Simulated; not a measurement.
trans-PdBr2(CNMe)2 (C₄H₆Br₂N₂Pd). Total charge 0; singlet. Geometry B3LYP-D4/def2-SVP; atoms count from 1.

```xyz
15

Br   -1.8286   -0.5728    1.5708
Br    1.8284    0.5733   -1.5702
C    -1.3015    0.8488   -1.2053
C    -3.0074    1.9643   -2.7807
C     1.3014   -0.8484    1.2057
C     3.0077   -1.9645    2.7803
N    -2.0713    1.3510   -1.9169
N     2.0714   -1.3509    1.9170
Pd   -0.0001    0.0003    0.0003
H    -3.7778    2.4799   -2.1883
H    -3.4885    1.1998   -3.4089
H    -2.4961    2.6930   -3.4271
H     3.4241   -1.2144    3.4690
H     3.8253   -2.4045    2.1901
H     2.5133   -2.7549    3.3643
```

In the def2 sets Pd takes a core potential; there is no spin–orbit coupling. No other spin state of charge 0 was run.

(1) Estimate the Mulliken populations from the PBE0/def2-TZVP orbitals of the program.

(2) And the Mayer bond orders between bonded heavy atoms (over 0.3)?

Results:

(1) 
| atom | charge (e) | d electrons |
| --- | --- | --- |
| Br1 | -0.44 | – |
| Br2 | -0.44 | – |
| C3 | 0.06 | – |
| C4 | -0.27 | – |
| C5 | 0.06 | – |
| C6 | -0.27 | – |
| N7 | 0.06 | – |
| N8 | 0.06 | – |
| Pd9 | 0.14 | 8.65 |
| H10 | 0.18 | – |
| H11 | 0.17 | – |
| H12 | 0.18 | – |
| H13 | 0.17 | – |
| H14 | 0.18 | – |
| H15 | 0.18 | – |
Mulliken values and Mayer orders depend strongly on the basis.

(2) Br1–Pd9 0.91 (2.48 Å); Br2–Pd9 0.91 (2.48 Å); C3–Pd9 0.68 (1.97 Å); C5–Pd9 0.68 (1.97 Å); C3–N7 2.49 (1.16 Å); C4–N7 0.91 (1.41 Å); C5–N8 2.49 (1.16 Å); C6–N8 0.91 (1.41 Å).
